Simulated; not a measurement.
The gradient vanishes at this geometry of AlGaH2.

```xyz
4

Al    -0.6041    -0.0061    -1.2339
Ga     0.4648     0.0047     1.1364
H      0.4655     0.0047    -2.4742
H     -0.3145    -0.0032     2.5718
```
Charge 0, spin multiplicity 1.

Q: Minimum or saddle, according to PBE/def2-TZVP, restricted?

A: Minimum. Vibrational wavenumbers (cm⁻¹): 197, 204, 231, 500, 1696, 1713. Another start of this set ends 16.1 kcal/mol lower at this level (three-dimensional, 5 bonds (1 Al with 3 neighbours, 1 Ga with 3 neighbours, 2 H with 2 neighbours); Cs).
